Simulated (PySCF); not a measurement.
Intended: CH3Cl3Sn, singlet, geometry from GFN2-xTB (such geometries of metal compounds can be far from the true shape) (all electrons, no relativity), BLYP/STO-3G (PySCF).

The PySCF input:
```python
from pyscf import gto, scf, dft

mol = gto.Mole()
mol.atom = '''
    C    -2.412129   -0.346223    0.105054
    Sn   -0.218337   -0.031339    0.009509
    Cl    0.795331   -1.341509   -1.623272
    Cl    0.340733    2.173140   -0.478091
    Cl    0.839905   -0.548012    2.015304
    H    -2.581350   -1.340023    0.499652
    H    -2.821673    0.413029    0.759110
    H    -2.798796   -0.250249   -0.901553
'''
mol.basis = 'sto-g'
mol.charge = 0
mol.spin = 0
mol.verbose = 5
mol.build()

mf = dft.RKS(mol)
mf.xc = 'blyp'
mf.kernel()
```

What the program printed (banner, timings and long lists left out):

```
Traceback (most recent call last):
  File "site-packages/pyscf/gto/basis/__init__.py", line 695, in load
  File "site-packages/basis_set_exchange/api.py", line 213, in get_basis
  File "site-packages/basis_set_exchange/api.py", line 84, in _get_basis_metadata
KeyError: 'Basis set sto-g does not exist'

During handling of the above exception, another exception occurred:

Traceback (most recent call last):
  File "input.py", line 18, in <module>
  File "site-packages/pyscf/gto/mole.py", line 2563, in build
  File "site-packages/pyscf/gto/mole.py", line 458, in format_basis
  File "site-packages/pyscf/gto/mole.py", line 493, in converter
  File "site-packages/pyscf/gto/mole.py", line 486, in load
  File "site-packages/pyscf/gto/basis/__init__.py", line 698, in load
pyscf.lib.exceptions.BasisNotFoundError: sto-g
```

Task: Why isn't this the intended calculation, and what should change?

Result: The basis name is misspelt as sto-g. The program stops before any SCF cycle: `pyscf.lib.exceptions.BasisNotFoundError: sto-g`. Mend: type STO-3G.
```diff
 '''
-mol.basis = 'sto-g'
+mol.basis = 'sto-3g'
 mol.charge = 0
```
The mended run converges to -7370.20477 Eh.
